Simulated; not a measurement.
U I, 92 electrons, occupied as [Rn] 5f3 6d1 7s2. All-electron calculation, scalar-relativistic Kohn-Sham, SCAN, spin-unpolarised, spherical densities, finite nucleus; meta-GGA in the generalised Kohn-Sham scheme; Fermi nuclear charge, rms radius 5.8571 fm. Program: a radial shooting solver on a logarithmic mesh with Libxc functionals.

Normalised radial functions P(r) = r R(r), r in bohr:

```
   r/bohr * 7s (the largest magnitude, 0.573, reaches the edge; | marks zero)
 0.001036                             |*
 0.001216                             |*
 0.001427                             |*
 0.001675                             |*
 0.001965                             | *
 0.002306                             | *
 0.002706                             | *
 0.003176                             | *
 0.003727                             | *
 0.004373                             | *
 0.005132                             | *
 0.006023                             | *
 0.007068                             | *
 0.008294                             | *
 0.009733                             |*
  0.01142                             |*
   0.0134                             |*
  0.01573                             *
  0.01846                            *|
  0.02166                           * |
  0.02542                           * |
  0.02983                          *  |
  0.03501                          *  |
  0.04108                          *  |
  0.04821                           * |
  0.05657                            *|
  0.06639                             |*
  0.07791                             | *
   0.0907                             |   *
   0.1064                             |   *
   0.1249                             |   *
   0.1466                             | *
    0.172                            *|
   0.2019                         *   |
   0.2369                       *     |
    0.278                        *    |
   0.3262                           * |
   0.3828                             | *
   0.4492                             |      *
   0.5272                             |        *
   0.6186                             |      *
    0.726                             | *
    0.852                        *    |
   0.9998                  *          |
    1.173               *             |
    1.377                  *          |
    1.616                        *    |
    1.896                             |    *
    2.225                             |              *
    2.611                             |                     *
    3.064                             |                         *
    3.596                             |                          *
     4.22                             |                        *
    4.952                             |                   *
    5.811                             |              *
    6.819                             |        *
    8.003                             |    *
    9.391                             |  *
    11.02                             |*
    12.93                             *
```

7s: eigenvalue -4.421 eV, 6 radial nodes at r = 0.0154, 0.0632, 0.162, 0.356, 0.759, 1.75 bohr, <r> = 3.99 bohr, 90 % of the charge inside 5.87 bohr.

Timing: the run behind this took 0.18 s of wall time on one thread (processor not recorded).
